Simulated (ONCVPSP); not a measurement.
# Logarithmic derivatives: manganese (Mn), ONCV

Mn, optimised norm-conserving Vanderbilt (ONCV), made with ONCVPSP 4.0.1 (PBE, scalar-relativistic). Core [Ne], reference 3s2 3p6 3d5 4s0.5 (charge +1.5). Waves: 3s+4s: rc 1.70 bohr, ncon 4, nbas 8, qcut 7.7 1/bohr, 2 projectors; 3p: rc 1.05 bohr, ncon 4, nbas 8, qcut 11.2 1/bohr, 1 projector; 3d: rc 1.20 bohr, ncon 4, nbas 9, qcut 15.1 1/bohr, 2 projectors, debl 3.1 Ha; f scattering state at 0.4 Ha: rc 1.60 bohr, ncon 4, nbas 7, qcut 6.4 1/bohr, 2 projectors, debl 2.4 Ha. Local part: polynomial inside 0.75 bohr (lpopt 1, dvloc0 -1 Ha). Core correction: Teter function, fcfact 2.75, rcfact 1.75.

The phase is arctan(r·R′/R) of the radial function R(r), unwrapped; energies in Ha, scanned from -5 to 5 Ha. A pole is an energy at which the radial function vanishes at the test radius. The pseudo phase is shifted by a multiple of π to meet the all-electron one at the reference energy, and phase errors are pseudo minus all-electron; the curves can meet again beyond the range given. Levels narrower than the energy grid can be missing from the lists of poles.

| channel | radius (bohr) | reference energy (Ha) | poles, all-electron | poles, pseudo | unbroken range about the reference energy with phases within 0.05 rad | phase error 1 Ha above the reference energy (rad) |
| --- | --- | --- | --- | --- | --- | --- |
| s | 1.73 | -0.57 | -3.48, 3.92 | -3.48, 3.76 | the whole range | -0.001 |
| p | 1.06 | -2.48 | 0.44 | 0.37 | below 4.0 | -0.001 |
| d | 1.22 | -0.72 | 0.85 | 0.85 | the whole range | +0.000 |
| f | 1.63 | 0.40 | 4.94 | 4.88 | the whole range | -0.000 |

Phases in the p channel:

```tsv
E (Ha)	all-electron	pseudo
-4.96	0.443	0.434
-4.72	0.295	0.286
-4.48	0.122	0.113
-4.24	-0.072	-0.080
-4.00	-0.276	-0.282
-3.76	-0.472	-0.477
-3.52	-0.650	-0.653
-3.28	-0.802	-0.804
-3.04	-0.929	-0.930
-2.80	-1.034	-1.034
-2.56	-1.120	-1.120
-2.32	-1.191	-1.191
-2.08	-1.252	-1.252
-1.84	-1.302	-1.303
-1.60	-1.346	-1.347
-1.36	-1.384	-1.385
-1.12	-1.418	-1.419
-0.88	-1.448	-1.450
-0.64	-1.475	-1.477
-0.40	-1.499	-1.502
-0.16	-1.521	-1.525
0.08	-1.542	-1.546
0.32	-1.562	-1.567
0.56	-1.580	-1.586
0.80	-1.598	-1.605
1.04	-1.614	-1.622
1.28	-1.631	-1.640
1.52	-1.647	-1.657
1.76	-1.662	-1.675
2.00	-1.678	-1.692
2.24	-1.694	-1.710
2.48	-1.710	-1.728
2.72	-1.726	-1.748
2.96	-1.742	-1.768
3.20	-1.759	-1.789
3.44	-1.777	-1.812
3.68	-1.796	-1.837
3.92	-1.816	-1.864
4.16	-1.838	-1.895
4.40	-1.861	-1.929
4.64	-1.886	-1.968
4.88	-1.914	-2.014
```

The ONCVPSP run behind this needed 6.2 s on one thread (processor not recorded).
